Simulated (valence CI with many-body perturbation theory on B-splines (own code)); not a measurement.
**Energy levels of Ds²⁸⁺**

Computed by configuration interaction combined with many-body perturbation theory (CI+MBPT): four valence electrons over a frozen Dirac-Fock core [Xe] 4f14 5d10, a basis of 8 s, 8 p, 9 d, 9 f, 6 g, 3 h, 2 i functions for each j, with the one-electron correlation potential Σ1, the two-electron term Σ2, the three-electron term Σ3, Breit, model QED; selected CI, second order for the rest, scaled by the run's own slope (own B-spline code, finite nucleus).

No measured spectrum was set against this ion. As an estimate, large intervals hold to a few tenths of a per cent, small ones and those within an open d or f shell to about a per cent. Core correlation moves these levels by up to 20000 cm⁻¹, and in measured spectra 5 to 20 % of such shifts remained as error; rates that hang on mixing are uncertain with them. The start configuration was taken from a lighter ion of the sequence.

Levels 46 to 64 of 64, with energies above the lowest level, (5f5/2^4) J=4. "Leading %" is the weight of the configuration and term that name the level; weights of strongly mixed levels are sums over their largest components and can fall short. In the jj column 3d3/2^4 stands for four electrons in 3d with j = 3/2. Lifetimes count E1, E2, E3, M1 and M2 decay at the calculated energies, and are blank where another channel may lead or the interval is too uncertain; long ones can be off by a factor of two.

```
No.  Configuration  Term  J  E (eV)  Leading %  Second component  Lifetime               Leading jj
 46            5f⁴    ⁵G  5  14.335         24       23 % 5f⁴ ³G   78.9 μs     5f5/2^3 5f7/2 (58 %)
 47          5f³6s   ³L°  7  14.353         51    28 % 5f³6s ¹K°    102 μs  5f5/2^2 5f7/2 6s (97 %)
 48            5f⁴    ⁵D  2  14.548         37       13 % 5f⁴ ⁵S   48.7 μs     5f5/2^3 5f7/2 (56 %)
 49          5f³6s   ⁵D°  1  14.564         41    22 % 5f³6s ¹P°   15.7 μs  5f5/2^2 5f7/2 6s (98 %)
 50            5f⁴    ⁵D  3  14.612         27       22 % 5f⁴ ³F    105 μs     5f5/2^3 5f7/2 (65 %)
 51          5f³6s   ³H°  6  14.756         41    22 % 5f³6s ⁵G°   62.3 μs  5f5/2^2 5f7/2 6s (91 %)
 52            5f⁴    ³M  8  14.772         39       33 % 5f⁴ ⁵I    292 μs   5f5/2^2 5f7/2^2 (91 %)
 53          5f³6s   ³H°  5  14.800         32    24 % 5f³6s ³I°   29.2 μs  5f5/2^2 5f7/2 6s (87 %)
 54            5f⁴    ³H  4  14.979         29       20 % 5f⁴ ⁵G   59.5 μs   5f5/2^2 5f7/2^2 (93 %)
 55          5f³6s   ³G°  3  15.197         48    24 % 5f³6s ⁵D°   14.6 μs  5f5/2^2 5f7/2 6s (97 %)
 56            5f⁴    ³I  5  15.295         22       15 % 5f⁴ ⁵F   92.0 μs   5f5/2^2 5f7/2^2 (86 %)
 57            5f⁴    ⁵F  2  15.351         49       32 % 5f⁴ ¹D   82.4 μs   5f5/2^2 5f7/2^2 (92 %)
 58            5f⁴    ³G  3  15.461         46       26 % 5f⁴ ⁵F   41.5 μs   5f5/2^2 5f7/2^2 (95 %)
 59          5f³6s   ³D°  1  15.826         62    24 % 5f³6s ³P°   2.49 μs  5f5/2^2 5f7/2 6s (92 %)
 60          5f³6s   ¹D°  2  15.895         34    31 % 5f³6s ³D°   5.69 μs  5f5/2^2 5f7/2 6s (84 %)
 61            5f⁴    ³P  1  15.935         62       23 % 5f⁴ ⁵F   28.5 μs   5f5/2^2 5f7/2^2 (96 %)
 62          5f³6s   ³I°  5  15.958         30    27 % 5f³6s ¹H°   34.3 μs  5f5/2^2 5f7/2 6s (83 %)
 63            5f⁴    ⁵S  2  16.267         30       24 % 5f⁴ ¹D   74.5 μs   5f5/2^2 5f7/2^2 (80 %)
 64            5f⁴    ³M  9  16.518         72       28 % 5f⁴ ³L    348 μs  5f5/2^2 5f7/2^2 (100 %)
```

Where two levels of one J and parity lie close, their mixing, g and order are uncertain.

Timing: the calculation behind this took 8.1 min of wall time on one thread of Intel Xeon at 2.3 GHz. The host was shared, so the time is rough.
